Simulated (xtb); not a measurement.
Species: C2H4BO, SMILES `C=C[B-]O` (charge -1, multiplicity 3).

Question: Give a relaxed geometry from GFN2-xTB (xtb).

Answer: This is not unique; one that fits is the end point of this relaxation (other conformers can exist; outside a Z-matrix the atoms follow the SMILES, hydrogens last).
Cartesian coordinates (Å) in one orientation:
```xyz
8

C     -1.530     0.039    -0.050
C     -0.126     0.003    -0.076
B      0.843    -0.016     1.048
O      2.288    -0.053     0.822
H     -2.079     0.052     0.885
H     -2.136     0.044    -0.953
H      0.282    -0.010    -1.115
H      2.458    -0.059    -0.127
```
